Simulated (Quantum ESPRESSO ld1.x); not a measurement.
Results of a calculation; reference values are marked as such.
All-electron atom: Md91+ in [Ne] (the NIST ground configuration). Code: ld1.x of Quantum ESPRESSO 7.5. Model: Dirac Kohn-Sham, relativistic LDA (MacDonald-Vosko exchange, VWN5 correlation), spin-unpolarised, spherical densities, point nucleus.

Spin-orbit splittings of the eigenvalues, e(l+1/2) - e(l-1/2), with zeta = 2 splitting/(2l+1) and mean radii in bohr:

shell  occ.  splitting (eV)  zeta (eV)  <r> j=l-1/2  <r> j=l+1/2
2p        6            6264       4176      0.03840      0.04947
3p        0            1779       1186       0.1093       0.1256

The run behind this needed 0.62 s of wall time on one thread of Intel Xeon at 2.6 GHz. The host was shared with other jobs.
